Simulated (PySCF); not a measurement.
## Substituent effects on chemical shifts

Parent skeleton `[CH2:1]=[C:2]1[CH2:3][CH:4]([CH3:5])[CH2:6]1`; one hydrogen on atom 1 is replaced by X. Hydrogens on one atom are averaged.

How the numbers were obtained: σ from GIAO-PBE0/pcSseg-1, geometry from GFN2-xTB, in PySCF 2.14.0 with density-fitted response routines (non-relativistic, fast rotation and ring inversion assumed for equivalent nuclei, a single conformation, gas phase).

Shifts are taken against calculated references (same method and geometry level): ¹³C (186.93 ppm), ¹H (31.72 ppm) vs TMS.

Parent (X = H): C1 115.3, C2 154.2, C3 39.1, C4 25.1, C5 24.7, C6 39.1, H(C1) 5.25, H(C3) 2.63, H(C4) 2.30 ppm. Effects are Δδ = δ(X) − δ(H), positive for deshielding.

Task: Give Δδ (ppm) for X = CHCl2, OiPr, CH2F, NHCOCH3, CH2CN, CH2OCH3, isopropenyl, OCOCH3, C2H5.

Result: 
```
          X              SMILES     C1     C2    C3    C4    C5    C6  H(C1)  H(C3)  H(C4)
      CHCl2  CC1CC(=CC(Cl)Cl)C1  +18.3   -5.9  -3.7  +0.5  -0.2  -1.0  +0.54  -0.02  +0.10
       OiPr   CC1CC(=COC(C)C)C1  +32.0  -37.7  -4.1  +1.5  +0.1  -4.0  +0.78  -0.04  +0.03
       CH2F       CC1CC(=CCF)C1  +12.9   -5.8  +0.0  +1.5  -0.1  -2.4  +0.65  +0.02  +0.13
    NHCOCH3  CC(=O)NC=C1CC(C)C1  +10.0  -38.4  -5.6  +1.0  +0.0  -3.1  +1.76  -0.23  +0.13
      CH2CN     CC1CC(=CCC#N)C1   +5.7   -2.6  -0.8  +0.1  -0.2  -3.3  +0.26  +0.07  +0.09
    CH2OCH3      COCC=C1CC(C)C1  +13.4   -3.7  -0.6  +0.7  +0.1  -2.3  +0.31  +0.05  +0.06
isopropenyl   C=C(C)C=C1CC(C)C1  +20.1   -8.3  +1.3  +1.3  -0.1  +1.0  +0.90  +0.08  +0.08
     OCOCH3  CC(=O)OC=C1CC(C)C1  +22.3  -28.7  -4.7  +1.0  -0.2  -4.4  +2.43  +0.07  +0.07
       C2H5       CCC=C1CC(C)C1  +19.6  -13.3  -3.1  +0.0  +0.1  -1.0  +0.30  -0.06  -0.01
```

Task: Which position responds most, and to which substituents?

Result: C2: from -38.4 ppm with NHCOCH3 to -2.6 ppm with CH2CN.

Time and hardware: 10 timed runs behind this (PBE0/pcSseg-1 NMR shielding; inputs of 16 to 26 atoms) needed 15 to 99 s of wall time each (median 71 s), on one thread of Arm Neoverse N1 (where recorded). Some hosts were shared with other jobs, which can slow a run.
